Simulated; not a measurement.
Exchange energies: the exact (Fock) value of the Kohn-Sham orbitals and density-functional approximations, in hartree. Species: Cm+ [Rn] 5f7 7s2; Bk4+ [Rn] 5f7; Cu [Ar] 3d10 4s1; Ra [Rn] 7s2. Method: non-relativistic Kohn-Sham, exchange-only PBE, spin-polarised, spherical densities, point nucleus; computed with a radial shooting solver on a logarithmic mesh with Libxc functionals. Every spin shell is full or empty, so the densities are truly spherical. Functionals are evaluated on that one density, not self-consistently.

functional	Cm+	Bk4+	Cu	Ra
exact	-462.135	-469.200	-65.4897	-401.248
LDA	-445.95	-452.75	-61.818	-386.46
B88	-462.40	-469.40	-65.863	-401.34
PBE	-460.61	-467.57	-65.542	-399.74
PW91	-462.33	-469.31	-65.830	-401.27
OPTX	-471.85	-479.07	-66.228	-409.08
WC	-459.49	-466.44	-65.108	-398.70
AM05	-446.71	-453.54	-62.175	-387.17
SOGGA	-454.40	-461.30	-64.003	-394.12
B86b	-462.08	-469.06	-65.881	-401.07
TPSS	-459.96	-466.92	-65.806	-399.29
SCAN	-462.16	-469.18	-65.886	-401.26
Tao-Mo	-458.31	-465.26	-65.428	-397.76
MVS	-462.28	-469.33	-65.706	-401.34

Timing: 4 timed runs behind this took 0.22 to 0.38 s of wall time each, on one thread (processor not recorded).
